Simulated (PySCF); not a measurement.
Spectrum to structure. Theory: TDDFT CAM-B3LYP/def2-SVPD, vertical, gas phase, core orbitals frozen in the response (PySCF). Geometries: GFN2-xTB, one conformer each.

```tsv
state	E (eV)	λ (nm)	f
S1	3.87	320.6	0.055
S2	5.31	233.4	0.0019
S3	5.55	223.5	0.033
S4	5.99	206.9	0.444
S5	6.07	204.2	0.304
S6	6.57	188.6	0.0045
S7	6.99	177.5	0.027
S8	7.04	176.2	0.0045
```

**Question.** Which candidate is it? All have the formula C6H7FSi.
A. `F[C@]1(C#C[SiH3])C=CC1`
B. `C=C[Si@@H]1C=CC(F)=C1`
C. `C1[Si@@H](F)C=C(C=C)C=1`
D. `C#CC1=C[C@@H](F)[SiH2]C1`

**Answer.** C. Its S1, at 3.87 eV, is the lowest among the candidates; the nearest of the others has S1 at 4.44 eV. S1 is HOMO→LUMO (93%). Löwdin shares by element: HOMO carbon 71% or more (atoms not listed hold the other 29%); LUMO carbon 61% or more (atoms not listed hold the other 39%). At the same level the other candidates give, for their lowest levels:
- `C#CC1=C[C@@H](F)[SiH2]C1`: 5.48 eV (f 0.070); 5.55 eV (f 0.209); 6.32 eV (f 0.000); 6.42 eV (f 0.004); 6.70 eV (f 0.006); T1 3.51 eV; HOMO -8.41, LUMO -0.02 eV
- `C=C[Si@@H]1C=CC(F)=C1`: 4.44 eV (f 0.044); 5.65 eV (f 0.013); 5.90 eV (f 0.014); 6.48 eV (f 0.052); 6.62 eV (f 0.004); T1 2.73 eV; HOMO -8.10, LUMO -0.49 eV
- `F[C@]1(C#C[SiH3])C=CC1`: 5.63 eV (f 0.004); 6.11 eV (f 0.003); 6.31 eV (f 0.019); 6.87 eV (f 0.216); 7.08 eV (f 0.041); T1 4.28 eV; HOMO -9.06, LUMO 0.38 eV

Conformer computed: `[CH2:1]=[CH:2][C:3]1=[CH:4][Si@H:5]([F:6])[CH:7]=[CH:8]1`: C1–C2–C3–C4 179°.
Triplets come from the Tamm–Dancoff approximation.

Timing: 4 timed runs behind this (TDDFT CAM-B3LYP/def2-SVPD; inputs of 15 atoms) took 64 to 89 s of wall time each, on one thread of Arm Neoverse N1 or Arm Neoverse V1. The hosts were shared with other jobs.
